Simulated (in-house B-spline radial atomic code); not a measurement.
Checks on a self-consistent run for Cf7+, [Rn] 5f5. Level of theory: Dirac-Hartree-Fock, average of configuration, Fermi nucleus of rms radius 5.84348 fm; calculated with a B-spline radial code for spherical atoms.

```
orbital       q       ε (Eh)     <1/r>         <r²>  small-component weight
  1s1/2       2  -5001.00009   137.731  0.000218055                 0.14777
  2s1/2       2   -967.86166    35.354   0.00317516                0.035302
  2p1/2       2   -934.61968   35.3181   0.00215839                0.035488
  2p3/2       4   -740.91958   24.5166   0.00331341                0.029183
  3s1/2       2   -255.60801    12.771    0.0205708                0.012244
  3p1/2       2   -240.43083   12.6749    0.0183791                0.012207
  3p3/2       4   -194.64483   9.81936    0.0243907                0.010367
  3d3/2       4   -171.11157   9.70161    0.0182039                0.010222
  3d5/2       6   -162.24504   9.16453    0.0197853               0.0097767
  4s1/2       2    -72.25552   5.46902    0.0940577               0.0045327
  4p1/2       2    -65.22846   5.35943    0.0931416               0.0044341
  4p3/2       4    -52.76225   4.40904     0.118299               0.0037723
  4d3/2       4    -41.66745   4.22741      0.11589               0.0035425
  4d5/2       6    -39.41692   4.03893      0.12369               0.0033779
  5s1/2       2    -20.16304   2.45193     0.390593               0.0015152
  5p1/2       2    -17.20121   2.34387     0.417675               0.0014204
  5p3/2       4    -14.01990   1.99631      0.52492               0.0011878
  4f5/2       6    -24.78924   3.78169     0.113484               0.0030116
  4f7/2       8    -24.18077   3.71123     0.117129               0.0029435
  5d3/2       4     -9.52924   1.78523     0.632823              0.00098463
  5d5/2       6     -9.03483   1.71339      0.67548               0.0009293
  6s1/2       2     -6.01457    1.0967      1.68615               0.0004287
  6p1/2       2     -4.92976   1.01671      1.93613               0.0003797
  6p3/2       4     -4.22018  0.877583       2.4431              0.00030432
  5f5/2  2.1429     -4.20986   1.32506      1.09757              0.00058858
  5f7/2  2.8571     -4.13365   1.30007      1.13528              0.00057042
```

Electron-electron repulsion V_ee = 11335.2856 hartree.

Task: What total energy follows from the eigenvalues?

Result: The eigenvalues count the repulsion twice, so E = Σqε - V_ee = -21713.320 - 11335.286 = -33048.605 hartree; the run printed -33048.605.

Task: Does the Dirac virial theorem hold?

Result: For a point nucleus E = -2c²Σq·w, with w the small-component weight. Here Σq·w = 0.87872 and c = 137.0360, so the ratio E/(-2c²Σq·w) is 1.001389; the finite nucleus accounts for the departure from 1.

Task: What diamagnetic shielding (Lamb formula) and susceptibility (Langevin formula) do the radii give?

Result: σ = (α²/3)Σq<1/r> = 880.941/(3·137.036²) = 15637 ppm, and χ = -0.79199×10⁻⁶·Σq<r²> = -29.28×10⁻⁶ cm³/mol with Σq<r²> = 36.976 bohr². Both are non-relativistic formulas without the paramagnetism of open shells; for so heavy an element the full relativistic shielding is larger by tens of per cent and can be twice as large.

A run of the calculation behind this took 1.8 s on one thread (processor not recorded).
